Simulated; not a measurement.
The calcium ion Ca2+, 18 electrons, occupied as [Ne] 3s2 3p5.75 3d0.25 (fractional occupations, a model configuration).

Method: Dirac Kohn-Sham, HCTH/407, spin-unpolarised, spherical densities, point nucleus; open shells are shared between the two j in proportion to 2j + 1; computed with a radial shooting solver on a logarithmic mesh with Libxc functionals.

Energy parts (hartree):
total: -679.76637
kinetic: 684.91198
electron-nucleus: -1604.61214
Hartree: 275.96742
exchange-correlation: -36.03365

Orbitals (lengths in bohr, moments of r in powers of bohr; <r^-3> diverges for s and p1/2):
orbital     occ.  eigenvalue (hartree)  <r^-3>  small-component weight
1s1/2          2             -145.6639       -                5.10e-03
2s1/2          2             -15.89114       -                8.60e-04
2p1/2          2             -13.07521       -                8.38e-04
2p3/2          4             -12.93921   185.0                8.31e-04
3s1/2          2              -2.32937       -                1.67e-04
3p1/2    1.91667              -1.63107       -                1.41e-04
3p3/2    3.83333              -1.61668   19.72                1.40e-04
3d3/2        0.1              -0.61178   1.234                7.47e-05
3d5/2       0.15              -0.61086   1.224                7.45e-05

The highest occupied level is 3d5/2 at -16.622 eV. Summed over all electrons, <r^2> = 15.58 bohr^2, which gives a Langevin (diamagnetic) susceptibility term of -12.3 x 10^-6 cm^3/mol.

Cost: the calculation behind this took 0.09 s (wall time) on one thread (processor not recorded).
